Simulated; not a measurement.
Pr+, configuration [Xe] 4f3 6s1 (the NIST ground configuration). Method: scalar-relativistic Kohn-Sham, LDA (Slater exchange, Perdew-Zunger correlation), spin-polarised, spherical densities, point nucleus; open shells are filled with parallel spins first (spin-orbit coupling, left out, can overturn this in heavy ions); computed with a radial shooting solver on a logarithmic mesh with Libxc functionals.

Local quantities along the radius. ELF = 1/(1 + alpha^2) is the electron localisation function; alpha = (tau - tau_W)/tau_unif compares the Pauli kinetic energy density with that of the uniform gas (summed over spins). tau is taken from the large components.

```
   r/bohr * ELF (the largest magnitude, 0.999, reaches the edge; | marks zero)
 0.002137 |                                                      *
 0.002896 |                                                      *
 0.003924 |                                                      *
 0.005361 |                                                      *
 0.007266 |                                                      *
 0.009847 |                                                     *
  0.01335 |                                                    *
  0.01823 |                                               *
  0.02471 |                               *
  0.03349 |                 *
  0.04539 |                       *
    0.062 |                                     *
  0.08403 |                                       *
   0.1139 |                       *
   0.1543 |                    *
   0.2109 |                                      *
   0.2858 |                                    *
   0.3873 |          *
   0.5249 |                                *
   0.7171 |                                      *
   0.9718 |                   *
    1.317 |                      *
    1.785 |                                     *
    2.439 |                    *
    3.305 |         *
    4.479 |                                  *
     6.07 |                                               *
    8.293 |                                *
    11.24 |*
```

On this mesh the ELF has minima near r = 0.033, 0.13, 0.39, 1.1, 3.3 bohr, which separate the shells, and maxima near 0.072 (0.75), 0.25 (0.75), 0.61 (0.74), 1.8 (0.68), 6.1 (0.86).

Timing: the calculation behind this took 0.35 s of wall time on one thread (processor not recorded).
